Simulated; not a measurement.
Species: Og. Configuration: [Rn] 5f14 6d8 7s2 7p6 7d2 (a chosen configuration; the ground configuration is not known). Calculated with a radial shooting solver on a logarithmic mesh with Libxc functionals: scalar-relativistic Kohn-Sham, r2SCAN, spin-polarised, spherical densities, finite nucleus; open shells are filled with parallel spins first (spin-orbit coupling, left out, can overturn this in heavy ions); meta-GGA in the generalised Kohn-Sham scheme; Fermi nuclear charge, rms radius 6.14 fm (estimated from 0.836 A^(1/3) + 0.57 fm).

Normalised radial functions P(r) = r R(r), r in bohr:

r          6d down
0.0005966   0.0000
0.0008349   0.0000
0.001178    0.0001
0.001648    0.0002
0.002306    0.0004
0.003227    0.0010
0.004552    0.0023
0.00637     0.0054
0.008913    0.0122
0.01247     0.0266
0.01745     0.0555
0.02462     0.1092
0.03445     0.1885
0.04821     0.2730
0.06746     0.2913
0.09516     0.1322
0.1332     -0.1946
0.1863     -0.3993
0.2607     -0.1052
0.3649      0.4642
0.5147      0.4446
0.7202     -0.3542
1.008      -1.0095
1.41       -0.9148
1.989      -0.4396
2.784      -0.1204
3.895      -0.0173
5.451      -0.0010
7.628      0.0000
10.76      0.0000
15.06      0.0000

6d down: eigenvalue -49.650 eV, 3 radial nodes at r = 0.110, 0.277, 0.632 bohr, <r> = 1.27 bohr, 90 % of the charge inside 1.83 bohr.

The calculation behind this took 0.27 s of wall time on one thread (processor not recorded).
